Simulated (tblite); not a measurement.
Compound: C6H7ClOSi.
Bonds: C1–C2, C2–O3 (double), C2–C4, C4–C5 (double), C5–C6, C6–C7 (double), C7–Cl8, C7–Si9, C4–Si9. Hydrogens: H10, H11, H12 on C1; H13 on C5; H14 on C6; H15, H16 on Si9.

Computed with GFN2-xTB (tblite), gas phase: L-BFGS steps from a force-field or distance-geometry start until the largest atomic force falls under 0.01 eV/Å.

Step 2: E = -726.6545 eV
```
atom  x, y, z in Å  |  force x, y, z in eV/Å
C1     -2.6492    0.2299    0.0327    0.101  -0.021  -0.017
C2     -1.4907   -0.7467    0.0500   -0.203  -0.050   0.082
O3     -1.6836   -1.9506    0.0989    0.209   0.213  -0.034
C4     -0.1335   -0.2194    0.0210    0.171   0.120   0.028
C5      0.2780    1.0755   -0.0113    0.022  -0.272  -0.054
C6      1.7114    1.2920   -0.0357   -0.053  -0.076   0.027
C7      2.4685    0.1775   -0.0066   -0.101  -0.032   0.026
Cl8     4.1832    0.2076   -0.0134   -0.216   0.042  -0.013
Si9     1.3624   -1.3889    0.0579   -0.119  -0.001   0.001
H10    -2.6018    0.8789    0.9071    0.059   0.042  -0.149
H11    -2.6149    0.8220   -0.8813    0.034   0.070   0.134
H12    -3.5853   -0.3181    0.0592   -0.046  -0.078  -0.005
H13    -0.3979    1.9253   -0.0287    0.158  -0.112   0.003
H14     2.1225    2.2890   -0.0723   -0.063   0.059   0.003
H15     1.5206   -2.0871    1.3385    0.016   0.054  -0.190
H16     1.5027   -2.1779   -1.1685    0.030   0.040   0.156
```

Step 3: E = -726.6606 eV
```
atom  x, y, z in Å  |  force x, y, z in eV/Å
C1     -2.6485    0.2296    0.0325    0.015  -0.047  -0.004
C2     -1.4931   -0.7451    0.0516   -0.007  -0.026   0.048
O3     -1.6801   -1.9488    0.0983    0.162   0.151  -0.021
C4     -0.1313   -0.2174    0.0215   -0.058  -0.201   0.039
C5      0.2787    1.0700   -0.0124    0.049   0.131  -0.045
C6      1.7108    1.2910   -0.0352   -0.017  -0.025   0.015
C7      2.4667    0.1770   -0.0061   -0.095  -0.052   0.025
Cl8     4.1790    0.2084   -0.0136   -0.155   0.034  -0.012
Si9     1.3604   -1.3893    0.0581   -0.095   0.037  -0.014
H10    -2.6006    0.8794    0.9040    0.054   0.067  -0.088
H11    -2.6142    0.8232   -0.8785    0.036   0.083   0.075
H12    -3.5856   -0.3192    0.0591   -0.019  -0.051  -0.006
H13    -0.3951    1.9234   -0.0287    0.163  -0.144  -0.001
H14     2.1212    2.2898   -0.0722   -0.082   0.012   0.006
H15     1.5208   -2.0859    1.3346    0.019   0.019  -0.124
H16     1.5032   -2.1770   -1.1654    0.031   0.012   0.108
```

Step 4: E = -726.6668 eV
```
atom  x, y, z in Å  |  force x, y, z in eV/Å
C1     -2.6485    0.2282    0.0322   -0.038  -0.027   0.007
C2     -1.4945   -0.7410    0.0544    0.123  -0.133  -0.007
O3     -1.6729   -1.9461    0.0972    0.076   0.087   0.000
C4     -0.1312   -0.2200    0.0230   -0.101  -0.082   0.035
C5      0.2809    1.0664   -0.0146    0.046   0.109  -0.007
C6      1.7100    1.2898   -0.0342   -0.025   0.042  -0.007
C7      2.4626    0.1754   -0.0050   -0.060  -0.066   0.019
Cl8     4.1705    0.2101   -0.0142   -0.053   0.015  -0.008
Si9     1.3562   -1.3894    0.0580   -0.069   0.065  -0.031
H10    -2.5979    0.8814    0.8981    0.032   0.092   0.009
H11    -2.6125    0.8263   -0.8734    0.028   0.082  -0.011
H12    -3.5857   -0.3213    0.0588   -0.005  -0.031  -0.006
H13    -0.3884    1.9182   -0.0286    0.062  -0.047  -0.011
H14     2.1178    2.2907   -0.0720   -0.079  -0.027   0.009
H15     1.5215   -2.0840    1.3272    0.029  -0.040  -0.006
H16     1.5045   -2.1756   -1.1592    0.035  -0.039   0.016
```

Step 5: E = -726.6686 eV
```
atom  x, y, z in Å  |  force x, y, z in eV/Å
C1     -2.6491    0.2273    0.0322    0.005   0.009   0.006
C2     -1.4930   -0.7406    0.0554    0.063  -0.045  -0.025
O3     -1.6688   -1.9446    0.0968    0.034  -0.048   0.009
C4     -0.1323   -0.2210    0.0242   -0.036   0.002   0.024
C5      0.2825    1.0650   -0.0156    0.003   0.080   0.010
C6      1.7092    1.2901   -0.0340   -0.003  -0.031  -0.011
C7      2.4599    0.1736   -0.0042   -0.046   0.007   0.011
Cl8     4.1660    0.2111   -0.0145   -0.013   0.001  -0.005
Si9     1.3533   -1.3885    0.0575   -0.051   0.029  -0.019
H10    -2.5962    0.8837    0.8958    0.016   0.071   0.025
H11    -2.6113    0.8290   -0.8715    0.019   0.053  -0.020
H12    -3.5859   -0.3226    0.0586   -0.005  -0.023  -0.005
H13    -0.3848    1.9156   -0.0288    0.007   0.009  -0.016
H14     2.1150    2.2907   -0.0717   -0.057  -0.006   0.008
H15     1.5223   -2.0839    1.3240    0.029  -0.053   0.025
H16     1.5056   -2.1757   -1.1563    0.034  -0.054  -0.018
```

**Question.** Estimate the geometry and energy of step 6. (The exact step hangs on the optimiser's Hessian estimate; all steps are aligned on step 5, rigid shifts and turns removed.)

**Answer.** E = -726.6694 eV, largest force 0.074 eV/Å
```
atom  x, y, z in Å  |  force x, y, z in eV/Å
C1     -2.6490    0.2271    0.0323    0.013   0.020   0.004
C2     -1.4917   -0.7411    0.0554    0.008  -0.008  -0.019
O3     -1.6666   -1.9450    0.0968    0.022  -0.070   0.008
C4     -0.1330   -0.2210    0.0250   -0.002   0.055   0.014
C5      0.2831    1.0654   -0.0158   -0.021   0.008   0.016
C6      1.7087    1.2894   -0.0340   -0.020   0.023  -0.010
C7      2.4580    0.1731   -0.0037    0.006  -0.015   0.006
Cl8     4.1639    0.2115   -0.0148   -0.007  -0.005  -0.004
Si9     1.3511   -1.3876    0.0570   -0.026  -0.019  -0.002
H10    -2.5952    0.8858    0.8952    0.010   0.040   0.011
H11    -2.6105    0.8309   -0.8710    0.014   0.026  -0.007
H12    -3.5861   -0.3236    0.0584    0.017  -0.003  -0.004
H13    -0.3833    1.9147   -0.0292   -0.025   0.050  -0.017
H14     2.1130    2.2907   -0.0715   -0.045  -0.009   0.007
H15     1.5231   -2.0848    1.3230    0.025  -0.044   0.014
H16     1.5067   -2.1767   -1.1555    0.030  -0.048  -0.018
```

The energy changes by -0.0008 eV. The first-order estimate −F·Δx gives -0.0011 eV and the mean of the old and new forces, exact on a quadratic surface, -0.0008 eV. The step makes an angle of 44° with the force vector and moves no atom by more than 0.002 Å.

What follows is the cost of the whole relaxation. On Intel Xeon Platinum 8259CL at 2.50 GHz, one thread, shared host with 32 logical CPUs at a one-minute load of 10, this took 0.46 s.
